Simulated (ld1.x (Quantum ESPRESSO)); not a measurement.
## How hard is this Am (Z = 95) RRKJ potential?

americium, norm-conserving RRKJ (Kleinman–Bylander form), made with ld1.x (Quantum ESPRESSO) 7.5 (PBE, scalar-relativistic). Core [Xe] 4f14, reference 5d10 5f7 6s2 6p6 6d0.5 7s1.5 7p0. Waves: 6p (bound): rc 2.25 bohr; 5d (bound): rc 0.80 bohr; 5f (bound): rc 1.45 bohr; 6s (bound): rc 2.10 bohr. Local part: the s channel. Core correction: Bessel-smoothed model core inside 0.45 bohr. rho0 = 0.01.

Occupied shells without a wave of their own: 6d, 7s. They enter only through the test configuration that unscreens the potential, and ld1.x also counts them in the model core charge.

The pseudo-atom Hamiltonian at the reference potential is diagonalised in spherical Bessel functions j_l(qr) that vanish at 20 bohr, with q² up to the cutoff. All-electron valence levels (Ry): 6p -1.6631, 7p -0.0692, 5d -8.1541, 6d -0.0791, 5f -0.1691, 6s -3.7167, 7s -0.2793.

Q: How do the lowest levels (Ry) of each channel move with the cutoff, and are there ghosts?

A:

| cutoff (Ry) | p #1 | p #2 | d #1 | d #2 | f #1 | s #1 | s #2 | Σ f·Δε (mRy) |
| --- | --- | --- | --- | --- | --- | --- | --- | --- |
| 8 | -1.6242 | -0.0684 | -0.7676 | 0.0295 | 0.0880 | -3.5861 | -0.3362 | 76232.5 |
| 15 | -1.6415 | -0.0701 | -1.7620 | 0.0220 | 0.0880 | -3.6882 | -0.3394 | 65971.6 |
| 25 | -1.6623 | -0.0710 | -3.4536 | 0.0058 | 0.0880 | -3.7096 | -0.3462 | 48870.0 |
| 35 | -1.6630 | -0.0712 | -5.5618 | -0.0355 | 0.0879 | -3.7145 | -0.3465 | 27751.9 |
| 50 | -1.6631 | -0.0712 | -7.4563 | -0.0699 | 0.0876 | -3.7165 | -0.3470 | 8782.1 |
| 70 | -1.6631 | -0.0712 | -7.8955 | -0.0761 | -0.1091 | -3.7167 | -0.3471 | 3009.6 |
| 100 | -1.6631 | -0.0712 | -7.9193 | -0.0766 | -0.1689 | -3.7167 | -0.3471 | 2352.3 |
| 140 | -1.6631 | -0.0712 | -8.0196 | -0.0782 | -0.1691 | -3.7167 | -0.3471 | 1347.3 |
| 180 | -1.6631 | -0.0712 | -8.1033 | -0.0795 | -0.1691 | -3.7167 | -0.3471 | 510.2 |
| 260 | -1.6631 | -0.0712 | -8.1515 | -0.0803 | -0.1691 | -3.7167 | -0.3471 | 27.3 |
| 400 | -1.6631 | -0.0712 | -8.1542 | -0.0804 | -0.1691 | -3.7167 | -0.3471 | 0.0 |

Result: no extra level below or beside the all-electron valence levels (p, d, f, s tested); 10 mRy is reached at 300 Ry and 1 mRy at over 300 Ry.

The potential misses its own reference levels by up to 0.9 eV. ld1.x takes every shell without a wave as core, so the model core holds the 6d, 7s electrons as well and exchange and correlation see them twice. This cancels in the reference configuration, but the file is broken for other ones, and its errors say nothing about a proper core correction. No test is counted, since the test run did not reproduce the reference configuration.

The calculation behind this needed 7.3 s on one thread (processor not recorded).
